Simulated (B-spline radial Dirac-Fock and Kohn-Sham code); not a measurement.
## Cf²⁺ 4p1/2: cross section and angular parameters

System: Cf²⁺ in the configuration [Rn] 5f10; threshold 1625.5 eV (orbital energy of the model). These are calculated numbers from a radial finite-basis atomic code; the model is Dirac-Hartree-Slater photoionisation with a Latter tail; cross sections with all multipoles, angular parameters from the dipole term and its interference with E2.

For linearly polarised light dσ/dΩ = σ/(4π) [1 + β P₂(cos θ) + (δ + γ cos²θ) sin θ cos φ], with θ from the polarisation vector and φ the angle between the beam and the projection of the electron momentum on the plane normal to the polarisation.

```tsv
hν (eV)	σ (kb)	β	γ	δ
1650	16.7	-0.865	-0.705	0.288
2010	?	?	?	?
2260	15.3	0.874	0.782	0.095
2440	14.7	1.037	0.857	0.063
3350	11.5	1.427	0.694	0.002
3570	10.7	1.473	0.623	-0.003
3590	10.7	1.477	0.617	-0.003
4560	8.04	1.592	0.342	-0.013
6000	5.52	1.658	0.106	-0.015
7400	4.03	1.679	0.022	-0.015
8047.8	3.52	1.681	0.014	-0.014
9251.7	2.77	1.680	0.036	-0.013
11700	1.81	1.664	0.162	-0.011
12000	1.72	1.662	0.182	-0.010
```

Q: Give the values at 2010 eV.

A: σ = 16.1 kb, β = 0.526, γ = 0.480, δ = 0.170.
